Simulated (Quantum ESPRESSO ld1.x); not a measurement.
Species: Cf LXXIX. Configuration: [Ar] 3d2 (the NIST ground configuration). All-electron calculation, Dirac Kohn-Sham, LDA (Slater exchange, VWN5 correlation), spin-unpolarised, spherical densities, point nucleus; open shells fill j = l - 1/2 first. Program: ld1.x of Quantum ESPRESSO 7.5.

Radial electron density D(r) = 4 pi r^2 rho(r):

| r (bohr) | D(r) (e/bohr) |
|---|---|
| 0.0005774 | 16.65 |
| 0.0007282 | 22.35 |
| 0.0009183 | 29.76 |
| 0.001158 | 39.25 |
| 0.001472 | 51.57 |
| 0.001857 | 66.08 |
| 0.002341 | 83.01 |
| 0.002977 | 102.4 |
| 0.003754 | 121.6 |
| 0.004734 | 138.9 |
| 0.00597 | 151.6 |
| 0.00759 | 156.9 |
| 0.009571 | 153.5 |
| 0.01207 | 144.1 |
| 0.01522 | 135.5 |
| 0.01935 | 137.1 |
| 0.0244 | 152.5 |
| 0.03078 | 172.7 |
| 0.03881 | 177.1 |
| 0.04934 | 150.3 |
| 0.06223 | 109.0 |
| 0.07848 | 87.09 |
| 0.09976 | 93.59 |
| 0.1258 | 92.58 |
| 0.1587 | 61.13 |
| 0.2001 | 23.40 |
| 0.2544 | 4.325 |
| 0.3208 | 0.3740 |
| 0.4046 | 0.01203 |
| 0.5102 | 0.0001132 |

D(r) has 3 maxima, at r = 0.00771, 0.0361, 0.112 bohr, and minima at 0.0168, 0.0817 bohr, inside which lie 2.13, 10.89 electrons.

The run behind this took 0.61 s on one thread (processor not recorded).
